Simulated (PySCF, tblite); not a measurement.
Compound: C3H8O2Si2.
Cartesian coordinates in Å at the GFN2-xTB level; atoms count from 1:
```xyz
15
C3H8O2Si2 angstrom
O     -0.460    0.919    1.059
C     -1.632    0.606    0.920
C     -2.142   -0.343   -0.017
C     -1.391   -0.930   -0.984
O     -0.163   -0.693   -1.310
Si     0.998    0.473   -0.977
Si     2.279   -0.092    0.846
H     -2.391    1.058    1.583
H     -3.179   -0.626    0.066
H     -1.853   -1.700   -1.605
H      1.692    0.232   -2.257
H      0.414    1.803   -1.155
H      2.403    0.998    1.812
H      3.647   -0.429    0.424
H      1.773   -1.266    1.572
```

Method: B3LYP/def2-SVPD in PySCF (dipole) on a GFN2-xTB geometry, gas phase.

Masses are those of the commonest isotopes; rigid-rotor values at the optimised geometry. The values belong to one conformer with, in the numbering `[O:1]=[CH:2]/[CH:3]=[CH:4]\[O:5][SiH2:6][SiH3:7]`, O1–C2–C3–C4 -7°, C3–C4–O5–Si6 -11°, C4–O5–Si6–Si7 91°.

Task: What are A, B and C (MHz)?

Result: Ia = 180.21, Ib = 374.02, Ic = 472.67 u·Å²; 505379 MHz·u·Å²/I gives A = 2804, B = 1351, C = 1069 MHz.

Task: Classify the top.

Result: An asymmetric top: κ = (2 × 1351 − 2804 − 1069)/(2804 − 1069) = -0.67.

Task: What does the inertial defect say?

Result: Not planar: Δ = Ic − Ia − Ib = -81.57 u·Å². For a rigid frame Δ = −2 Σ m c², so Σ m c² = 40.78 u·Å² lies off the ab plane: 10.54 from hydrogen and 30.25 from heavier atoms. The atom farthest from that plane is 2.02 Å away.

Task: Which lines would a microwave search look for?

Result: The dipole components are |μa| = 2.65 D, |μb| = 0.27 D, |μc| = 0.61 D. The squared components, which scale the intensities, stand as 1.00 : 0.01 : 0.05 (a : b : c). Some lines, for components of 0.1 D or more:

| type | branch | J(Ka,Kc) | MHz | lower level (cm⁻¹) |
| --- | --- | --- | --- | --- |
| b | R | 4(2,2) ← 3(3,1) | 2180 | 0.964 |
| b | R | 2(0,2) ← 1(1,1) | 3350 | 0.129 |
| a | R | 3(1,2) ← 2(1,1) | 7659 | 0.309 |
| b | R | 4(0,4) ← 3(1,3) | 8435 | 0.509 |
| a | R | 4(0,4) ← 3(0,3) | 9343 | 0.478 |
| b | R | 2(2,1) ← 1(1,0) | 9482 | 0.139 |
| c | R | 2(2,0) ← 1(1,0) | 9519 | 0.139 |
| a | R | 4(3,2) ← 3(3,1) | 9748 | 0.964 |
| a | R | 4(2,2) ← 3(2,1) | 9991 | 0.703 |
| a | R | 4(1,3) ← 3(1,2) | 10161 | 0.565 |
| c | Q | 4(4,1) ← 4(3,1) | 11079 | 1.290 |
| b | R | 4(2,2) ← 3(1,3) | 15823 | 0.509 |
| b | R | 4(3,2) ← 3(2,1) | 17558 | 0.703 |
| c | R | 4(3,2) ← 3(2,2) | 17740 | 0.697 |
| c | R | 4(4,1) ← 3(3,1) | 20848 | 0.964 |

Task: Estimate the classical rotational partition function at 10 K, 50 K and 500 K.

Result: Point group C1, symmetry number σ = 1; q = (√π/σ)·√((kT/h)³/(ABC)), k/h = 20836.6 MHz/K: 2650 at 10 K, 29600 at 50 K, 936000 at 500 K.

Its GFN2-xTB frequencies are all real (lowest 50 cm⁻¹). No vibrational averaging or centrifugal distortion is included, and the geometry carries the error of its method. A rigid rotor knows nothing of internal rotation, which can split or shift real lines.

Wall times with 15 atoms in the input: TDDFT B3LYP/def2-SVPD in PySCF, 71 s, on one thread of Arm Neoverse N1. The hosts were shared, so the times are rough.
